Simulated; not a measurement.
Task: Charge is removed step by step from the 5s1/2 level of neutral promethium, starting from [Xe] 4f5 6s2. Level of theory: Dirac Kohn-Sham, PBE, spin-unpolarised, spherical densities, finite nucleus; open shells fill j = l - 1/2 first; Fermi nuclear charge, rms radius 4.962 fm (a radial shooting solver on a logarithmic mesh with Libxc functionals). At the starting occupation the eigenvalue is -41.730 eV. Estimate the energy to remove one whole electron from this level, the eigenvalue at the end, and how far E(n) bends from a straight line.

Result: Delta-SCF 47.110 eV; final eigenvalue -52.806 eV; the deviation from the straight line is -1.389 eV at 0.5 electron removed, the largest on the grid computed. Slater's transition state (half an electron removed) gives 47.033 eV. Integrating minus the eigenvalue over the occupation (Janak's theorem) gives 47.110 eV. The mean slope of the eigenvalue, de/dn, is 11.1 eV per electron.

Run times: 9 timed runs behind this needed 0.13 to 0.14 s of wall time each (median 0.14 s), on one thread (processor not recorded).
